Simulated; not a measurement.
Values are calculated unless marked as measured or tabulated.
All-electron atom: Pu4+ in [Rn] 5f4. Level of theory: non-relativistic Kohn-Sham, LDA (Slater exchange, Perdew-Wang correlation), spin-polarised, spherical densities, point nucleus; open shells are filled with parallel spins first (spin-orbit coupling, left out, can overturn this in heavy ions); relativity is left out, which matters for an element this heavy (a radial shooting solver on a logarithmic mesh with Libxc functionals).

Unscreened Slater integrals over Kohn-Sham orbitals (eV). They are taken over the spin-up orbitals.

\begin{tabular}{lr}
integral & value \\ \hline
F0(5f,5f) & 21.755 \\
F2(5f,5f) & 11.018 \\
F4(5f,5f) & 7.2544 \\
F6(5f,5f) & 5.3468 \\
F0(5f,6p) & 16.348 \\
F2(5f,6p) & 6.9299 \\
G2(5f,6p) & 3.8707 \\
G4(5f,6p) & 2.9956 \\
F0(5f,6s) & 17.508 \\
G3(5f,6s) & 4.1854 \\
F0(5f,5d) & 24.679 \\
F2(5f,5d) & 12.136 \\
F4(5f,5d) & 7.9410 \\
G1(5f,5d) & 14.724 \\
G3(5f,5d) & 9.1540 \\
G5(5f,5d) & 6.5512 \\
F0(6p,6p) & 14.193 \\
F2(6p,6p) & 7.8303 \\
F0(6p,6s) & 14.824 \\
G1(6p,6s) & 10.259 \\
F0(6p,5d) & 17.305 \\
F2(6p,5d) & 5.6470 \\
G1(6p,5d) & 1.4775 \\
G3(6p,5d) & 1.4836 \\
F0(6s,6s) & 15.580 \\
F0(6s,5d) & 18.708 \\
G2(6s,5d) & 2.0584 \\
F0(5d,5d) & 29.220 \\
F2(5d,5d) & 15.517 \\
F4(5d,5d) & 10.595 \\
\end{tabular}

Derived for the open shells (J is the average intra-shell exchange parameter used in DFT+U). 5f: F4/F2 = 0.658, F6/F2 = 0.485, J = (286 F2 + 195 F4 + 250 F6)/6435 = 0.9172 eV.

Cost: the run behind this took 0.34 s on one thread (processor not recorded).
